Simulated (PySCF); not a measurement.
**[WCl(CO)5]-: computed shieldings and shifts**

[WCl(CO)5]-, [C5ClO5W]-.

Geometry (Å), atoms numbered from 1 in this order:
```xyz
12

W     0.009   -0.006    0.209
Cl   -0.007   -0.025    2.777
C     0.020    0.001   -1.766
O     0.026    0.002   -2.932
C     2.067    0.005    0.228
O     3.218    0.009    0.203
C    -2.049   -0.019    0.208
O    -3.200   -0.026    0.174
C    -0.003    2.052    0.248
O    -0.009    3.202    0.247
C     0.020   -2.064    0.233
O     0.025   -3.215    0.223
```

Total charge -1.

GIAO calculations in PySCF on the PBE0-D3(BJ)/def2-SVP structure: isolated species, scalar relativity only through the core potential, equivalent atoms averaged; basis pcSseg-1 (def2-TZVP on W).

Q: Give the isotropic shieldings (ppm) with B3LYP, PBE0.

A: 
```csv
atoms,environment,B3LYP,PBE0
Cl2,chlorine bonded to W,1340,1354
O6/O8/O10/O12,oxygen bonded to C,-62.8,-61.7
O4,oxygen bonded to C,-57.8,-54.3
C3,"carbon bonded to O, W",-42.6,-36.4
C5/C7/C9/C11,"carbon bonded to O, W",-36.9,-32.0
HOMO–LUMO gap (eV),–,3.65,4.03
```

Q: And the chemical shifts, against references computed in the same way?

A: 
```tsv
atoms	nucleus, reference	B3LYP	PBE0
Cl2	35Cl, HCl	-410	-411
O6/O8/O10/O12	17O, H2O	396.9	396.3
O4	17O, H2O	391.9	388.9
C3	13C, TMS	221.8	220.8
C5/C7/C9/C11	13C, TMS	216.1	216.4
```

Q: Which part of the shielding of Cl2 depends on the functional?

A: Diamagnetic: B3LYP 1148, PBE0 1147 ppm; paramagnetic: B3LYP 192, PBE0 206 ppm. The diamagnetic part, set mainly by inner electrons, hardly moves; the paramagnetic part goes with low-lying magnetically allowed excitations and carries the spread.

W is described by an effective core potential, so it has no shielding of its own here; spin–orbit effects on the atoms bonded to it, which can be large, are absent, and the values of these neighbours are rough. Unscaled 17O shifts of doubly bonded oxygen tend to come out too high, by tens of ppm or more. Experimental scales use liquid or dissolved standards, which lie at an offset from isolated H2O (liquid H2O: subtract about 36 ppm).

Wall times with 12 atoms in the input: B3LYP/pcSseg-1 W:def2-TZVP NMR shielding, 43 s; PBE0/pcSseg-1 W:def2-TZVP NMR shielding, 61 s. They ran on one thread of Arm Neoverse V2. Each time covers all that its run computed. The hosts were shared with other jobs, which can slow a run.
